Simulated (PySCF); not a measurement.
# Rg⁹³⁺ (roentgenium, charge +93): Hartree-Fock from Schrödinger to Dirac-Coulomb-Breit

Occupied: 1s1/2, 2s1/2, 2p1/2, 2p3/2, 3s1/2, 3p1/2, 3p3/2. Hartree-Fock calculated with PySCF 2.14 in an even-tempered Gaussian basis (16 s from 20 bohr⁻², ratio 2.7; 14 p from 24 bohr⁻², ratio 2.7), Gaussian nucleus throughout. NR is non-relativistic, sf-X2C the spin-free one-electron X2C Hamiltonian, X2C adds the bare one-electron spin-orbit term, X2C-SNSO screens it by Boettger's factors, DC is four-component Dirac-Coulomb, and the Gaunt and Breit terms are added at first order (total energies over the DC spinors, levels after relaxing the spinors in that mean field). QED terms are absent. Levels marked empty are virtual spinors of this ion; the basis has s and p functions only, so 3d, which can lie below the n = 4 levels, is absent.

| level (eV) | NR | sf-X2C | X2C | X2C-SNSO |
| --- | --- | --- | --- | --- |
| 1s1/2 | -158150.7 | -197074.0 | -196790.4 | -196803.2 |
| 2s1/2 | -35737.2 | -47371.0 | -47285.6 | -47289.3 |
| 2p1/2 | -35088.1 | -38233.6 | -46522.0 | -46284.5 |
| 2p3/2 | -35088.1 | -38233.6 | -35851.4 | -35890.2 |
| 3s1/2 | -14848.3 | -18428.1 | -18403.4 | -18404.5 |
| 3p1/2 | -14565.4 | -15837.8 | -18055.6 | -17994.6 |
| 3p3/2 | -14565.4 | -15837.8 | -15165.8 | -15176.9 |
| 4s1/2 (empty) | -7931.1 | -9332.1 | -9325.4 | -9325.7 |
| 4p1/2 (empty) | -7805.3 | -8369.3 | -9210.2 | -9187.1 |
| 4p3/2 (empty) | -7805.3 | -8369.3 | -8115.1 | -8119.2 |

Task: Where do the four-component calculations put these levels?

Result: 1s1/2: DC -197238.3, DC+Gaunt -196197.2, DC+Breit -196267.1; 2s1/2: DC -47375.3, DC+Gaunt -47233.6, DC+Breit -47247.2; 2p1/2: DC -46387.3, DC+Gaunt -46161.2, DC+Breit -46177.0; 2p3/2: DC -35936.2, DC+Gaunt -35818.8, DC+Breit -35835.7; 3s1/2: DC -18426.0, DC+Gaunt -18389.4, DC+Breit -18394.0; 3p1/2: DC -18022.4, DC+Gaunt -17966.0, DC+Breit -17971.5; 3p3/2: DC -15188.2, DC+Gaunt -15157.4, DC+Breit -15163.0; 4s1/2 (empty): DC -9333.3, DC+Gaunt -9319.1, DC+Breit -9321.2; 4p1/2 (empty): DC -9197.8, DC+Gaunt -9176.2, DC+Breit -9178.7; 4p3/2 (empty): DC -8123.1, DC+Gaunt -8111.5, DC+Breit -8113.9 (eV).

| Hamiltonian | E (hartree) | E − E(DC) (hartree) | CPU seconds |
| --- | --- | --- | --- |
| NR | -28169.8290 | 5758.3644 | 0.26 |
| sf-X2C | -33564.8832 | 363.3101 | 0.2 |
| X2C | -33904.8772 | 23.3161 | 0.2 |
| X2C-SNSO | -33889.5495 | 38.6438 | 0.2 |
| DC | -33928.1933 | 0.0000 | 8.6 |
| DC+Gaunt | -33858.3923 | 69.8010 | 14 |
| DC+Breit | -33864.5457 | 63.6477 | 39 |

Weight of the small component: 1s1/2 0.201, 2s1/2 0.0501, 2p1/2 0.0505, 2p3/2 0.0388, 3s1/2 0.0192, 3p1/2 0.0191, 3p3/2 0.0159, 4s1/2 0.00939, 4p1/2 0.00952, 4p3/2 0.00789.

The whole ladder took 65 s of wall time on 1 thread of Neoverse-V2 (shared host), launched as `OMP_NUM_THREADS=1 python relrun3.py TASK.json OUT` (a driver that calls PySCF for each Hamiltonian).
